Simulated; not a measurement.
Computed with an electronic-structure code on PBE0-D4/def2-TZVP structures; ΔE is electronic, products minus reactants. CBS: MP2 limit from def2 TZ/QZ plus the TZ coupled-cluster correction, frozen cores. This one scheme is used for every species. DFT in def2-TZVPP. B3LYP here is the variant with VWN-RPA as its local correlation; programs differ in this. One conformer a species, not always the lowest.

Consider the hydrogenolysis of the Si–N bond: `CCO[SiH2]N` + H₂ → `CCO[SiH3]` + NH₃.

`CCO[SiH2]N`:

```xyz
14

C    -1.334    0.326    1.922
C    -0.412    0.550    0.750
O    -0.469   -0.565   -0.115
Si    0.282   -0.601   -1.578
N     1.984   -0.492   -1.570
H    -1.042   -0.572    2.471
H    -2.363    0.197    1.580
H    -1.299    1.177    2.606
H     0.618    0.697    1.101
H    -0.703    1.462    0.209
H    -0.129   -1.908   -2.137
H    -0.176    0.561   -2.387
H     2.578   -1.221   -1.211
H     2.464    0.388   -1.641
```

H₂:

```xyz
2

H     0.229    0.293   -0.024
H    -0.229   -0.293    0.024
```

`CCO[SiH3]`:

Z-matrix (Å, degrees):
```
C
C 1 1.508
H 1 1.092 2 110.5
H 1 1.093 2 110.4 3 120.1
H 1 1.092 2 110.5 3 -119.9
O 2 1.416 1 109.3 3 59.9
H 2 1.098 1 110.3 3 -60.9
H 2 1.099 1 110.3 3 -179.2
Si 6 1.642 2 122.3 1 -180.0
H 9 1.491 6 111.0 2 59.9
H 9 1.481 6 106.6 2 -180.0
H 9 1.491 6 111.0 2 -59.9
```

NH₃:

Cartesian coordinates in Å:
```
N 0.019 -0.281 0.017
H 0.932 0.157 0.004
H -0.463 0.012 -0.823
H -0.487 0.112 0.802
```

| level | ΔE (kJ/mol) | difference from CCSD(T)/CBS |
| --- | --- | --- |
| r2SCAN-D4 | 50.1 | 2.5 |
| PBE0-D4 | 44.1 | -3.5 |
| B3LYP-D4 | 46.8 | -0.8 |
| ωB97X-V | 45.7 | -1.9 |
| r2SCAN | 48.7 | 1.1 |
| PBE0 | 40.0 | -7.6 |
| B3LYP | 39.5 | -8.1 |
| HF/def2-TZVPP | 32.4 | -15.2 |
| MP2/def2-TZVPP | 51.5 | 3.9 |
| CCSD/def2-TZVPP | 41.8 | -5.8 |
| CCSD(T)/def2-TZVPP | 44.8 | -2.8 |
| HF/def2-QZVPP | 32.9 | -14.7 |
| MP2/def2-QZVPP | 53.3 | 5.7 |
| SCS-MP2/def2-QZVPP | 47.9 | 0.3 |
| MP2/CBS(def2) | 54.3 | 6.7 |
| CCSD/CBS(def2) | 44.6 | -3.0 |
| CCSD(T)/CBS | 47.6 | 0 |

Largest T1 diagnostic among the species: 0.011.

In def2-TZVPP, CCSD(T) changes the Hartree–Fock value by +12.5 kJ/mol (the triples alone add +3.0 kJ/mol) and MP2 changes it by +19.2 kJ/mol. The D4 term adds +7.3 kJ/mol with B3LYP and +4.1 kJ/mol with PBE0; it sums over pairs of atoms, weighted by their polarisabilities, and B3LYP, whose exchange is more repulsive, gets the larger term.

CCSD(T)/CBS has its own doubt, a few kJ/mol and more with outer-core shells, so smaller differences from it don't rank the levels.

Wall-clock times of runs on species here (2 to 14 atoms): PBE0-D4/def2-TZVPP single point (4 runs), 0.05 to 4 s each; r2SCAN-D4/def2-TZVPP single point (4 runs), 0.2 to 7 s each; wB97X-V/def2-TZVPP single point (4 runs), 0.15 to 11 s each; PBE0-D4/def2-TZVP vibrational analysis (3 runs), 0.15 s to 2 min each; PBE0-D4/def2-TZVP relaxation (4 runs), 0.15 to 72 s each; CCSD(T)/def2-TZVPP single point (4 runs), 0.1 s to 6.5 min each. They ran on 2 to 4 threads of AMD EPYC 7R13 or Arm Neoverse V1 (where recorded). Some hosts were shared, and the program was a development build.
